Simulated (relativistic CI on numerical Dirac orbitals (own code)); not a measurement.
**Calculated levels, Fl⁴²⁺**

Method of calculation: Dirac-Coulomb-Breit CI, orbitals from a KLI potential per configuration, a model potential for QED, unscaled Slater integrals (own radial code, finite nucleus).

Configurations in the expansion (outside the closed core [Kr] 4d10 4f14): 5s2 5p6 5d4, 5s2 5p6 5d3 5f, 5s2 5p5 5d5, 5s2 5p6 5d3 5g, 5s2 5p6 5d3 6s, 5s2 5p5 5d4 5f, 5s 5p6 5d5, 5s2 5p6 5d2 5f 6s, 5s2 5p6 5d3 6p, 5s2 5p5 5d4 5g, 5s 5p6 5d4 5f, 5s2 5p6 5d2 5f 5g, 5s2 5p6 5d2 6s 6p, 5s2 5p6 5d3 6d, 5s2 5p6 5d3 7s, 5s2 5p6 5d2 6s2, 5s2 5p6 5d 5f 6s2, 5s2 5p6 5d 5g 6s2, 5s2 5p5 5d2 5f 6s2, 5p6 5d6, 5p5 5d7, 5p5 5d6 5f. Double excitations out of closed p, d and f shells are left out; levels of such configurations are missing from the list, as are those of other unlisted configurations, and high levels can miss mixing partners. These lack a partner that the ground configuration has and come out too high: 5s2 5p5 5d4 5g.

The lowest level is 5s2 5p6 5d4 3P_0, with 61 % of that term; Hund's rules for 5s2 5p6 5d4 give 5D with J = 0, of which the calculation keeps J, while another term leads.

| No. | Configuration | Term | J | E (cm⁻¹) | % | Landé g | Lifetime (s) | jj configuration (%) |
| --- | --- | --- | --- | --- | --- | --- | --- | --- |
| 1 | 5s2 5p6 5d4 | 3P | 0 | 0 | 61 |  |  | 5d3/2^4 (99) |
| 2 | 5s2 5p6 5d4 | 5D | 1 | 330571 | 53 | 1.497 | 1.19e-06 | 5d3/2^3 5d5/2 (99) |
| 3 | 5s2 5p6 5d4 | 3F | 4 | 366537 | 27 | 1.054 |  | 5d3/2^3 5d5/2 (99) |
| 4 | 5s2 5p6 5d4 | 5D | 2 | 376824 | 24 | 1.177 | 2.03e-04 | 5d3/2^3 5d5/2 (98) |
| 5 | 5s2 5p6 5d4 | 3F | 3 | 384383 | 31 | 1.096 | 2.37e-02 | 5d3/2^3 5d5/2 (98) |
| 6 | 5s2 5p6 5d4 | 5D | 2 | 685980 | 60 | 1.346 | 7.22e-07 | 5d3/2^2 5d5/2^2 (98) |
| 7 | 5s2 5p6 5d4 | 5D | 0 | 688713 | 67 |  | 5.48e-07 | 5d3/2^2 5d5/2^2 (99) |
| 8 | 5s2 5p6 5d4 | 3H | 4 | 697318 | 40 | 1.137 | 1.19e-06 | 5d3/2^2 5d5/2^2 (99) |
| 9 | 5s2 5p6 5d4 | 5D | 3 | 701152 | 47 | 1.197 | 1.19e-06 | 5d3/2^2 5d5/2^2 (98) |
| 10 | 5s2 5p6 5d4 | 3H | 5 | 712474 | 65 | 1.086 | 2.46e-06 | 5d3/2^2 5d5/2^2 (99) |
| 11 | 5s2 5p6 5d4 | 1I | 6 | 722451 | 56 | 1.068 | 1.14e-03 | 5d3/2^2 5d5/2^2 (99) |
| 12 | 5s2 5p6 5d4 | 3D | 1 | 728279 | 46 | 1.032 | 1.32e-06 | 5d3/2^2 5d5/2^2 (98) |
| 13 | 5s2 5p6 5d4 | 3F | 3 | 734671 | 45 | 1.046 | 1.91e-06 | 5d3/2^2 5d5/2^2 (99) |
| 14 | 5s2 5p6 5d4 | 3G | 4 | 739810 | 50 | 1.035 | 6.00e-06 | 5d3/2^2 5d5/2^2 (99) |
| 15 | 5s2 5p6 5d4 | 3F | 2 | 744198 | 34 | 1.067 | 3.90e-06 | 5d3/2^2 5d5/2^2 (99) |
| 16 | 5s2 5p6 5d4 | 3F | 2 | 783560 | 53 | 0.976 | 1.14e-06 | 5d3/2^2 5d5/2^2 (99) |
| 17 | 5s2 5p6 5d4 | 3F | 4 | 793784 | 64 | 1.175 | 4.14e-06 | 5d3/2^2 5d5/2^2 (99) |
| 18 | 5s2 5p6 5d4 | 1D | 2 | 833738 | 52 | 1.070 | 1.81e-05 | 5d3/2^2 5d5/2^2 (98) |
| 19 | 5s2 5p6 5d4 | 1S | 0 | 887061 | 57 |  | 4.25e-06 | 5d3/2^2 5d5/2^2 (96) |
| 20 | 5s2 5p6 5d4 | 5D | 4 | 1055895 | 43 | 1.186 | 6.03e-07 | 5d3/2 5d5/2^3 (98) |
| 21 | 5s2 5p6 5d4 | 3F | 3 | 1058999 | 38 | 1.241 | 5.44e-07 | 5d3/2 5d5/2^3 (99) |
| 22 | 5s2 5p6 5d4 | 3D | 1 | 1075005 | 43 | 1.061 | 4.52e-07 | 5d3/2 5d5/2^3 (99) |
| 23 | 5s2 5p6 5d4 | 3G | 5 | 1078724 | 65 | 1.138 | 1.07e-06 | 5d3/2 5d5/2^3 (99) |
| 24 | 5s2 5p6 5d4 | 3H | 6 | 1080662 | 56 | 1.090 | 1.31e-06 | 5d3/2 5d5/2^3 (99) |
| 25 | 5s2 5p6 5d4 | 3F | 2 | 1102805 | 45 | 1.051 | 7.12e-07 | 5d3/2 5d5/2^3 (98) |
| 26 | 5s2 5p6 5d4 | 3D | 3 | 1108032 | 35 | 1.082 | 9.33e-07 | 5d3/2 5d5/2^3 (99) |
| 27 | 5s2 5p6 5d4 | 1S | 0 | 1127848 | 64 |  | 1.19e-06 | 5d3/2 5d5/2^3 (96) |
| 28 | 5s2 5p6 5d4 | 3P | 1 | 1149853 | 86 | 1.394 | 7.71e-07 | 5d3/2 5d5/2^3 (99) |
| 29 | 5s2 5p6 5d4 | 3F | 3 | 1151104 | 63 | 1.061 | 1.05e-06 | 5d3/2 5d5/2^3 (99) |
| 30 | 5s2 5p6 5d4 | 1G | 4 | 1153931 | 60 | 1.054 | 1.04e-06 | 5d3/2 5d5/2^3 (99) |
| 31 | 5s2 5p6 5d4 | 1D | 2 | 1161897 | 50 | 1.126 | 1.09e-06 | 5d3/2 5d5/2^3 (97) |
| 32 | 5s2 5p6 5d4 | 3F | 4 | 1447303 | 45 | 1.178 | 4.46e-07 | 5d5/2^4 (99) |
| 33 | 5s2 5p6 5d4 | 1D | 2 | 1473767 | 28 | 1.152 | 4.36e-07 | 5d5/2^4 (98) |
| 34 | 5s2 5p6 5d4 | 3P | 0 | 1547370 | 58 |  | 3.77e-07 | 5d5/2^4 (97) |
| 35 | 5s2 5p5 5d5 | 3F° | 4 | 1761944 | 29 | 1.303 | 6.04e-11 | 5p3/2^3 5d5/2 (97) |
| 36 | 5s2 5p5 5d5 | 3P° | 2 | 1781454 | 23 | 1.241 | 5.54e-11 | 5p3/2^3 5d5/2 (97) |
| 37 | 5s2 5p5 5d5 | 3D° | 3 | 1818122 | 29 | 1.280 | 5.36e-11 | 5p3/2^3 5d5/2 (97) |
| 38 | 5s2 5p5 5d5 | 3D° | 1 | 1868724 | 30 | 0.909 | 1.94e-12 | 5p3/2^3 5d5/2 (79) |
| 39 | 5s2 5p5 5d5 | 7P° | 4 | 2076846 | 31 | 1.322 | 6.94e-11 | 5p3/2^3 5d3/2^3 5d5/2^2 (88) |
| 40 | 5s2 5p6 5d3 5f | 3H° | 4 | 2082116 | 37 | 0.860 | 3.96e-10 | 5d3/2^3 5f5/2 (88) |
| 41 | 5s2 5p6 5d3 5f | 3F° | 2 | 2095272 | 35 | 0.870 | 4.47e-10 | 5d3/2^3 5f5/2 (93) |
| 42 | 5s2 5p5 5d5 | 5P° | 3 | 2103878 | 21 | 1.324 | 4.45e-11 | 5p3/2^3 5d3/2^3 5d5/2^2 (97) |
| 43 | 5s2 5p5 5d5 | 5P° | 2 | 2104647 | 18 | 1.272 | 2.66e-11 | 5p3/2^3 5d3/2^3 5d5/2^2 (88) |
| 44 | 5s2 5p5 5d5 | 5F° | 5 | 2106565 | 32 | 1.259 | 5.50e-11 | 5p3/2^3 5d3/2^3 5d5/2^2 (98) |
| 45 | 5s2 5p5 5d5 | 3H° | 6 | 2112429 | 39 | 1.185 | 7.42e-11 | 5p3/2^3 5d3/2^3 5d5/2^2 (98) |
| 46 | 5s2 5p5 5d5 | 5D° | 3 | 2117376 | 24 | 1.244 | 3.33e-11 | 5p3/2^3 5d3/2^3 5d5/2^2 (90) |
| 47 | 5s2 5p5 5d5 | 5P° | 1 | 2117653 | 31 | 1.507 | 6.58e-11 | 5p3/2^3 5d3/2^3 5d5/2^2 (97) |
| 48 | 5s2 5p5 5d5 | 3F° | 4 | 2124150 | 40 | 1.144 | 5.98e-11 | 5p3/2^3 5d3/2^3 5d5/2^2 (94) |
| 49 | 5s2 5p6 5d3 5f | 3G° | 3 | 2126698 | 35 | 0.837 | 1.94e-10 | 5d3/2^3 5f5/2 (90) |
| 50 | 5s2 5p5 5d5 | 3P° | 2 | 2126905 | 27 | 1.288 | 4.11e-11 | 5p3/2^3 5d3/2^3 5d5/2^2 (87) |
| 51 | 5s2 5p5 5d5 | 3I° | 7 | 2133298 | 47 | 1.155 | 1.15e-10 | 5p3/2^3 5d3/2^3 5d5/2^2 (98) |
| 52 | 5s2 5p5 5d5 | 3F° | 4 | 2141017 | 26 | 1.180 | 3.84e-11 | 5p3/2^3 5d3/2^3 5d5/2^2 (90) |
| 53 | 5s2 5p5 5d5 | 3G° | 5 | 2142977 | 30 | 1.090 | 2.71e-11 | 5p3/2^3 5d3/2^3 5d5/2^2 (78) |
| 54 | 5s2 5p5 5d5 | 3F° | 3 | 2154641 | 28 | 1.194 | 3.95e-11 | 5p3/2^3 5d3/2^3 5d5/2^2 (92) |
| 55 | 5s2 5p5 5d5 | 3G° | 4 | 2163769 | 25 | 1.166 | 1.16e-10 | 5p3/2^3 5d3/2^3 5d5/2^2 (98) |
| 56 | 5s2 5p5 5d5 | 3H° | 6 | 2167052 | 45 | 1.141 | 1.02e-10 | 5p3/2^3 5d3/2^3 5d5/2^2 (99) |
| 57 | 5s2 5p5 5d5 | 3G° | 5 | 2169273 | 33 | 1.155 | 5.62e-11 | 5p3/2^3 5d3/2^3 5d5/2^2 (96) |
| 58 | 5s2 5p5 5d5 | 3F° | 2 | 2175382 | 25 | 1.139 | 4.81e-11 | 5p3/2^3 5d3/2^3 5d5/2^2 (95) |
| 59 | 5s2 5p5 5d5 | 3D° | 1 | 2183536 | 39 | 0.841 | 2.41e-11 | 5p3/2^3 5d3/2^3 5d5/2^2 (95) |
| 60 | 5s2 5p5 5d5 | 5D° | 0 | 2196369 | 42 |  | 2.09e-12 | 5p3/2^3 5d3/2^3 5d5/2^2 (81) |
| 61 | 5s2 5p5 5d5 | 3F° | 2 | 2196602 | 26 | 1.143 | 2.14e-11 | 5p3/2^3 5d3/2^3 5d5/2^2 (92) |
| 62 | 5s2 5p5 5d5 | 5D° | 3 | 2203471 | 14 | 1.180 | 1.52e-11 | 5p3/2^3 5d3/2^3 5d5/2^2 (79) |
| 63 | 5s2 5p5 5d5 | 5F° | 1 | 2220162 | 20 | 1.077 | 1.64e-12 | 5p3/2^3 5d3/2^3 5d5/2^2 (77) |
| 64 | 5s2 5p5 5d5 | 3F° | 4 | 2222642 | 28 | 1.125 | 5.13e-11 | 5p3/2^3 5d3/2^3 5d5/2^2 (76) |
| 65 | 5s2 5p5 5d5 | 3D° | 2 | 2223425 | 38 | 1.129 | 9.32e-12 | 5p3/2^3 5d3/2^3 5d5/2^2 (91) |
| 66 | 5s2 5p5 5d5 | 3G° | 5 | 2226620 | 40 | 1.108 | 6.22e-11 | 5p3/2^3 5d3/2^3 5d5/2^2 (89) |
| 67 | 5s2 5p5 5d5 | 3D° | 2 | 2248498 | 16 | 1.095 | 2.20e-12 | 5p3/2^3 5d3/2^3 5d5/2^2 (56) |
| 68 | 5s2 5p5 5d5 | 3H° | 4 | 2255074 | 17 | 1.015 | 1.62e-12 | 5p3/2^3 5d3/2^3 5d5/2^2 (67) |
| 69 | 5s2 5p5 5d5 | 3P° | 1 | 2257557 | 38 | 1.028 | 2.33e-11 | 5p3/2^3 5d3/2^3 5d5/2^2 (94) |
| 70 | 5s2 5p5 5d5 | 3G° | 3 | 2259062 | 18 | 1.017 | 1.98e-12 | 5p3/2^3 5d3/2^3 5d5/2^2 (60) |

Energies count from the lowest computed level; ° marks odd parity; lifetimes are radiative, by E1, M1, E2, M2, E3 decay to levels of this space only; some are left blank where a channel outside the calculation adds to the decay or the decay crosses a small, uncertain gap. Filled j subshells are mostly left out of the jj labels.

The mean weight of the leading LS term, summed over parents, in these 70 levels is 40 %, and that of the leading jj configuration (from the same eigenvectors) 93 %, so jj coupling describes them better and the LS labels are nominal.

At this charge energies of transitions that change n are usually good to better than 1 %, and those within a shell (Δn = 0) to a few per cent.

LS names give the leading component of a level, which can be under half, so a name can repeat, a term be missing and a line seem to break the LS rules.

Cost: the calculation behind this took 19 s of wall time on one thread of Arm Neoverse V1. The host was shared with other jobs.
